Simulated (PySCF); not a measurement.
Mo(NH3)(CO)5, C₅H₃MoNO₅ (singlet state).
Bonds: Mo1–N2, Mo1–C6, Mo1–C8, Mo1–C10, Mo1–C12, Mo1–C14, C6–O7, C8–O9, C10–O11, C12–O13, C14–O15. Hydrogens: H3, H4, H5 on N2.

Theory: PBE0-D3(BJ)/def2-SVP geometry optimisation, gas phase, def2 core potentials past Kr (PySCF 2.14.0).

Question: What internal coordinates does the optimisation give?

Answer: 
```csv
bond,length (Å)
Mo1–N2,2.326
Mo1–C6,1.975
Mo1–C8 and 3 like bonds,2.042
"N2–H3, N2–H4, N2–H5",1.019
C6–O7,1.151
C8–O9 and 3 like bonds,1.146
```

Bonds in one row agree within 0.01 Å and their mean is given. A selection of angles:
```csv
angle,degrees
N2–Mo1–C6,179.6
N2–Mo1–C8,91.3
C6–Mo1–C8,88.8
C8–Mo1–C10,177.8
C8–Mo1–C12,89.9
Mo1–N2–H3,111.8
Mo1–N2–H4,112.6
H3–N2–H4,106.6
Mo1–C6–O7,179.9
Mo1–C8–O9,177.7
H5–N2–Mo1,112.2
```

N2 (nitrogen bonded to Mo and 3 H) is tetrahedral (angles from 106.6° to 112.6°). The 5 C–Mo bonds span 1.975 Å (Mo1–C6) to 2.042 Å (Mo1–C14), a spread of 0.067 Å. Mo1 (molybdenum bonded to 5 C and N) is octahedral (the three widest angles are 179.6°, 177.8° and 177.6°, the others run from 88.8° to 91.6°).

Point group: near Cs, missed by 0.19 Å at most; the miss may be what the optimiser left on a soft mode. PBE0-D3(BJ)/def2-SVP frequencies: not computed here.

Hardware: Arm Neoverse V2, one thread, no GPU (shared host). Cost: 4.0 min wall, 0.95 GiB resident at most. These figures are those of the optimisation.
